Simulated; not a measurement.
## Molecular dynamics of Cu12SiH2

Input:

```yaml
accuracy: low
crystal:
  lattice:
    - [5.105311, 0.0, 0.0]
    - [2.552655, 4.421329, 0.0]
    - [0.0, 0.0, 19.168469]
  atoms:
    - { symbol: Cu, position: [0.1666667, 0.1666667, 0.052169] }
    - { symbol: Cu, position: [0.6666667, 0.1666667, 0.052169] }
    - { symbol: Cu, position: [0.1666667, 0.6666667, 0.052169] }
    - { symbol: Cu, position: [0.6666667, 0.6666667, 0.052169] }
    - { symbol: Cu, position: [-0.1666667, 0.3333333, 0.1609015] }
    - { symbol: Cu, position: [0.3333333, 0.3333333, 0.1609015] }
    - { symbol: Cu, position: [-0.1666667, 0.8333333, 0.1609015] }
    - { symbol: Cu, position: [0.3333333, 0.8333333, 0.1609015] }
    - { symbol: Cu, position: [0.0, 0.0, 0.2696339] }
    - { symbol: Cu, position: [0.5, 0.0, 0.2696339] }
    - { symbol: Cu, position: [0.0, 0.5, 0.2696339] }
    - { symbol: Cu, position: [0.5, 0.5, 0.2696339] }
    - { symbol: Si, position: [0.2485483, 0.0173233, 0.5024769] }
    - { symbol: H, position: [0.2233635, 0.2655247, 0.549742] }
    - { symbol: H, position: [0.2737331, -0.2308781, 0.549742] }
basis:
  ecutwfc: 420.0
kpoints:
  mp_grid: { grid: [3, 3, 1] }
hamiltonian:
  xc: pbe
  dispersion: d3bj
  pseudopotentials: { kind: paw, paw: { folder: soft_1 } }
scf:
  occupations: { method: fermi_dirac, width: 0.05 }
  lower_state_search: "off"
md:
  timestep: 0.75
  n_steps: 500
  ensemble: nve
  initial_velocities: zero
  seed: 590540
  initial_site_velocities:
    - { site: 12, velocity: [0.0, 0.0, -0.008007] }
    - { site: 13, velocity: [0.0, 0.0, -0.008007] }
    - { site: 14, velocity: [0.0, 0.0, -0.008007] }
  constraints: [{ sites: [0, 1, 2, 3] }]
```

Launched with:

```bash
$ dft run input.yaml --threads 4 --pin off --max-ram 10240MiB --backend cpu --events-out ev --progress --plain --runs-dir out
```

It starts from an unrelaxed structure (largest force component 1.61 eV/Å).

Output, in part (step lines):

```
md step     0: t =     0.00 fs  T =    70.3 K  F+E_penalty+E_count = -80167.83290417 eV  E_kin = 0.100007 eV  conserved = -80167.73289743 eV  (27 SCF iters)
md step     1: t =     0.75 fs  T =    73.2 K  F+E_penalty+E_count = -80167.83700904 eV  E_kin = 0.104084 eV  conserved = -80167.73292499 eV  (8 SCF iters)
md step     2: t =     1.50 fs  T =    80.0 K  F+E_penalty+E_count = -80167.84672302 eV  E_kin = 0.113725 eV  conserved = -80167.73299837 eV  (8 SCF iters)
md step     3: t =     2.25 fs  T =    89.9 K  F+E_penalty+E_count = -80167.86088835 eV  E_kin = 0.127787 eV  conserved = -80167.73310102 eV  (8 SCF iters)
md step     4: t =     3.00 fs  T =   101.7 K  F+E_penalty+E_count = -80167.87788532 eV  E_kin = 0.144674 eV  conserved = -80167.73321180 eV  (8 SCF iters)
md step     5: t =     3.75 fs  T =   114.4 K  F+E_penalty+E_count = -80167.89596487 eV  E_kin = 0.162653 eV  conserved = -80167.73331153 eV  (3 SCF iters)
md step     6: t =     4.50 fs  T =   126.7 K  F+E_penalty+E_count = -80167.91355325 eV  E_kin = 0.180166 eV  conserved = -80167.73338742 eV  (4 SCF iters)
md step     7: t =     5.25 fs  T =   137.9 K  F+E_penalty+E_count = -80167.92945512 eV  E_kin = 0.196020 eV  conserved = -80167.73343499 eV  (4 SCF iters)
[... lines left out ...]
```

The steps, from the saved trajectory:

```csv
time (fs),T (K),potential energy less start (eV),conserved less start (meV/atom)
0,70,0.000,0.00
12,152,-0.117,-0.04
24,174,-0.148,-0.04
36,118,-0.068,0.00
48,205,-0.192,-0.04
60,248,-0.253,-0.04
72,214,-0.204,-0.01
84,332,-0.372,-0.04
96,422,-0.501,-0.03
108,510,-0.626,-0.01
120,886,-1.161,-0.03
132,1369,-1.847,-0.02
144,1816,-2.483,-0.05
156,1209,-1.620,-0.08
168,911,-1.195,-0.01
180,1760,-2.405,-0.10
192,900,-1.179,-0.01
204,919,-1.207,-0.03
216,1249,-1.677,-0.05
228,1034,-1.370,-0.03
240,711,-0.911,-0.02
252,680,-0.867,-0.02
264,1032,-1.368,-0.03
276,1598,-2.172,-0.03
288,1693,-2.308,-0.05
300,1053,-1.397,-0.02
312,762,-0.984,0.00
324,1415,-1.912,-0.05
336,1650,-2.246,-0.04
348,1394,-1.882,-0.03
360,1038,-1.376,-0.03
372,845,-1.102,-0.02
```

All steps were run. The conserved energy stayed within 0.13 meV per atom of its start (net change -0.02 meV per atom), so the integration is sound. A run of 0.38 ps of so small a system gives no equilibrium averages. Limits of this set-up: coarse k mesh, thin slab, slab without dipole correction, low accuracy level.

Mean squared displacements from the first frame to the last: Cu 0.07 Å², Si 7.24 Å², H 11.74 Å².

Last frame:

```xyz
15
Lattice="5.1053 0.0000 0.0000 2.5527 4.4213 0.0000 0.0000 0.0000 19.1685" Properties=species:S:1:pos:R:3
Cu 1.276 0.737 1.000
Cu 3.829 0.737 1.000
Cu 2.553 2.948 1.000
Cu 5.105 2.948 1.000
Cu 0.088 1.452 2.986
Cu 2.540 1.466 3.155
Cu 1.183 3.698 2.921
Cu 3.806 3.564 3.509
Cu 0.175 0.010 5.395
Cu 2.315 0.029 5.751
Cu 1.288 2.133 4.947
Cu 3.894 2.066 5.214
Si 0.938 1.283 7.255
H 1.841 0.479 8.204
H 0.060 2.240 8.018
```

The run took 54 min on 4 threads of Arm Neoverse V1, on a shared host, peak memory 1.6 GiB.
